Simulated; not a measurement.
Rn III, configuration [Hg] 6p4.

Calculated with a radial shooting solver on a logarithmic mesh with Libxc functionals: scalar-relativistic Kohn-Sham, PBE, spin-unpolarised, spherical densities, finite nucleus; Fermi nuclear charge, rms radius 5.6915 fm.

Energy parts (eV):
| part | energy |
|---|---|
| total | -640724.82 |
| kinetic | 734179.32 |
| electron-nucleus | -1605401.90 |
| Hartree | 241893.77 |
| exchange-correlation | -11396.01 |

Orbitals (lengths in bohr, moments of r in powers of bohr; <r^-3> diverges for s and p1/2; r(max) is where P^2 peaks; r(90%) holds 90 % of the orbital's charge):
orbital,occ.,eigenvalue (eV),r(90%),r(max),<r^4>,<r^-3>
1s,2,-98572.06,0.0277,0.009128,2.784e-07,-
2s,2,-17968.05,0.0985,0.05343,0.00003936,-
2p,6,-15246.02,0.0947,0.04490,0.00003376,35840
3s,2,-4422.017,0.239,0.1508,0.001400,-
3p,6,-3651.881,0.248,0.1519,0.001599,8469
3d,10,-2912.211,0.233,0.1239,0.001228,995.1
4s,2,-1069.406,0.510,0.3375,0.02956,-
4p,6,-817.1229,0.552,0.3577,0.04010,2141
4d,10,-539.4050,0.592,0.3622,0.05224,225.4
4f,14,-236.7282,0.639,0.3207,0.07186,47.99
5s,2,-221.3671,1.09,0.7198,0.6201,-
5p,6,-147.7101,1.25,0.8007,1.053,445.9
5d,10,-66.0808,1.58,0.9343,2.734,34.65
6s,2,-40.4994,2.58,1.629,19.36,-
6p,4,-24.9586,3.25,1.981,47.93,59.18

The highest occupied level is 6p at -24.959 eV. The electron density at the nucleus is 4.094e+06 e/bohr^3 (large components only). The density falls to 0.001 e/bohr^3 at r = 4.01 bohr.

Cost: the run behind this needed 0.13 s of wall time on one thread (processor not recorded).
